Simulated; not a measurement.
Reactions of C₂H₆F₃GeN (`C[N](C)[Ge]([F])([F])[F]`).

Program: an electronic-structure code. Geometries: PBE0-D4/def2-TZVP. ΔE: electronic, gas phase. CCSD(T)/CBS is the MP2 limit (def2-TZVPP, def2-QZVPP) plus CCSD(T) − MP2 in def2-TZVPP, frozen cores. This one scheme is used for every species, atoms too. DFT in def2-TZVPP. No spin–orbit coupling; open shells (•) take unrestricted orbitals. Spin–orbit coupling would lower the free atoms: a little for C, F; clearly for Ge. def2 core potentials past Kr. For Ge, I, Se outer-core shells are correlated without core-valence functions, so the limit isn't a true one: a few kJ/mol of doubt a bond, and 10 to 20 or more in all where bonds break to atoms. Scalar relativity is left out up to krypton. Each species was taken in one conformer, which may not be the lowest.

```csv
reaction,r2SCAN-D4 (eV),MP2/CBS(def2) (eV),B97M-V (eV)
`C[N](C)[Ge]([F])([F])[F]` → 2 C• + 3 F• + Ge• + 6 H• + N•,51.36,52.79,51.37
`C[N](C)[Ge]([F])([F])[F]` + CH₃OH → `C[O][Ge]([F])([F])[F]` + `CNC`,-0.14,-0.06,-0.18
`C[N](C)[Ge]([F])([F])[F]` + NH₃ → `[NH2][Ge]([F])([F])[F]` + `CNC`,0.02,0.07,0.00
`C[N](C)[Ge]([F])([F])[F]` + `CI` → `[F][Ge]([F])([F])[I]` + `CN(C)C`,-0.40,-0.29,-0.43
`C[N](C)[Ge]([F])([F])[F]` + `C=CF` → `[F][Ge]([F])([F])[F]` + `C=CN(C)C`,-0.82,-0.84,-0.85
`C[N](C)[Ge]([F])([F])[F]` + `C=[CH][AlH][F]` → `C=[CH][Ge]([F])([F])[F]` + `C[N](C)[AlH][F]`,-0.70,-0.68,-0.69
`C[N](C)[Ge]([F])([F])[F]` → `[F][Ge]([F])[F]`• + `C[N]C`•,3.30,4.16,3.42
`C[N](C)[Ge]([F])([F])[F]` → F₂ + `C[N](C)[Ge][F]`,7.19,7.68,7.16
`C[N](C)[Ge]([F])([F])[F]` + H₂Se → `[F][Ge]([F])([F])[SeH]` + `CNC`,-0.37,-0.29,-0.36
`C[N](C)[Ge]([F])([F])[F]` + `CB[SiH3]` → `[F][Ge]([F])([F])[SiH3]` + `CBN(C)C`,-1.83,-1.81,-1.78
```

(1) Give the CCSD(T)/CBS values in the same order. (Best estimate.)

Largest T1 diagnostic: 0.015, for `[F][Ge]([F])[F]`•.

Results:

(1) The program gave: 51.48, -0.07, 0.06, -0.26, -0.72, -0.67, 3.89, 7.29, -0.27, -1.78 eV.

Wall-clock times of runs on species here (2 to 15 atoms): PBE0-D4/def2-TZVPP single point (24 runs), 0.25 to 24 s each on 2 to 4 threads, plus one NVIDIA H100 GPU for one of the runs; PBE0-D4/def2-TZVP vibrational analysis (23 runs), 1.4 s to 3.2 min each on 2 to 4 threads, plus one NVIDIA H100 GPU for 2 of the runs. They ran on various AMD EPYC, Arm Neoverse and Intel Xeon processors (where recorded). Some hosts and some GPUs were shared, so the times are rough. The program was a development build.
